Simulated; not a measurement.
Task: The berkelium ion Bk3+, 94 electrons, occupied as [Rn] 5f7 7p1 (not the ground configuration). Calculated with a radial shooting solver on a logarithmic mesh with Libxc functionals: Dirac Kohn-Sham, LDA (Slater exchange, Perdew-Wang correlation), spin-unpolarised, spherical densities, finite nucleus; open shells are shared between the two j in proportion to 2j + 1; Fermi nuclear charge, rms radius 5.82 fm (estimated from 0.836 A^(1/3) + 0.57 fm). Some entries of the table are withheld. Estimate them.

orbital      occ.  eigenvalue (hartree)  r(max) (bohr)  <r> (bohr)
1s1/2           2             -4837.762       0.007368     0.01261
2s1/2           2             -923.3841        0.04475     0.05206
2p1/2           2             -893.5428        0.03138     0.04178
2p3/2           4             -710.1357        0.04099     0.05271
3s1/2           2             -238.0455         0.1267      0.1359
3p1/2           2             -224.1132            (1)      0.1271
3p3/2           4             -181.2750            (2)      0.1467
3d3/2           4             -159.0634         0.1038      0.1261
3d5/2           6             -150.6383         0.1088      0.1318
4s1/2           2             -63.48140         0.2811      0.2938
4p1/2           2             -57.04295         0.2762         (3)
4p3/2           4             -45.56694         0.3125         (4)
4d3/2           4             -35.29488         0.2993      0.3235
4d5/2           6             -33.22415         0.3095      0.3346
4f5/2           6             -19.68188         0.2596      0.3190
4f7/2           8             -19.11821         0.2640      0.3243
5s1/2           2             -15.49748         0.5751      0.6012
5p1/2           2             -12.87824         0.5880      0.6207
5p3/2           4              -9.96426         0.6612      0.7008
5d3/2           4                   (5)         0.7040      0.7704
5d5/2           6                   (6)         0.7273      0.7977
6s1/2           2              -3.27766          1.201       1.300
6p1/2           2              -2.47332          1.295       1.429
6p3/2           4              -1.96164          1.485       1.648
5f5/2           3              -1.48552         0.8753       1.106
5f7/2           4              -1.42356         0.8920       1.133
7p1/2    0.333333              -0.78141          3.105       3.353
7p3/2    0.666667              -0.68912          3.517       3.743

Result: 
(1) 3p1/2 r(max) (bohr): 0.1167
(2) 3p3/2 r(max) (bohr): 0.1357
(3) 4p1/2 <r> (bohr): 0.2910
(4) 4p3/2 <r> (bohr): 0.3290
(5) 5d3/2 eigenvalue (hartree): -6.10358
(6) 5d5/2 eigenvalue (hartree): -5.66694

Timing: the calculation behind this needed 0.27 s (wall time) on one thread (processor not recorded).
